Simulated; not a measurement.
`[SiH3][Te]CCl` + `C=N` → `N=C[Te][SiH3]` + `CCl`  (formal exchange of groups at a Te–C bond)

Computed with an electronic-structure code on PBE0-D4/def2-TZVP structures; ΔE is electronic, products minus reactants. CCSD(T)/CBS is the MP2 limit (def2-TZVPP, def2-QZVPP) plus CCSD(T) − MP2 in def2-TZVPP, frozen cores. This one scheme is used for every species. DFT in def2-TZVPP. B3LYP here is the variant with VWN-RPA as its local correlation; programs differ in this. Elements past krypton have def2 core potentials. For Te outer-core shells are correlated without core-valence functions, which leaves a few kJ/mol of doubt a bond. Each species was taken in one conformer, which may not be the lowest.

```
             level  ΔE (kJ/mol)
           ωB97M-V        -25.9
               PBE        -41.3
            r2SCAN        -41.9
             B3LYP        -34.1
CCSD(T)/def2-TZVPP        -27.3
      HF/CBS(def2)        -19.4
     MP2/CBS(def2)        -26.0
    CCSD/CBS(def2)        -22.2
```

(1) What does CCSD(T)/CBS give? (Estimate.)

Largest T1 diagnostic among the species: 0.014.

Answers

(1) Computed: -25.4 kJ/mol. The listed levels differ from it by -0.5, -15.9, -16.5, -8.7, -1.9, 6.0, -0.6, 3.2 kJ/mol.

In def2-TZVPP, CCSD(T) changes the Hartree–Fock value by −8.1 kJ/mol (the triples alone add −3.2 kJ/mol) and MP2 changes it by −8.6 kJ/mol. From PBE to PBE0 (25 % exact exchange), in def2-TZVPP and without D4, ΔE moves by +6.9 kJ/mol.

CCSD(T)/CBS has its own doubt, a few kJ/mol and more with outer-core shells, so smaller differences from it don't rank the levels.

Wall times of runs on species here (5 to 9 atoms): PBE0-D4/def2-TZVPP single point (4 runs), 0.8 to 3.4 s each; wB97M-V/def2-TZVPP single point (4 runs), 3.5 to 13 s each; PBE0-D4/def2-TZVP relaxation (4 runs), 6.5 to 52 s each; CCSD(T)/def2-TZVPP single point (4 runs), 2.5 s to 2.9 min each. They ran on 2 to 4 threads of Arm Neoverse V1 or Arm Neoverse V2 (where recorded). Some hosts were shared with other jobs. The program was a development build.
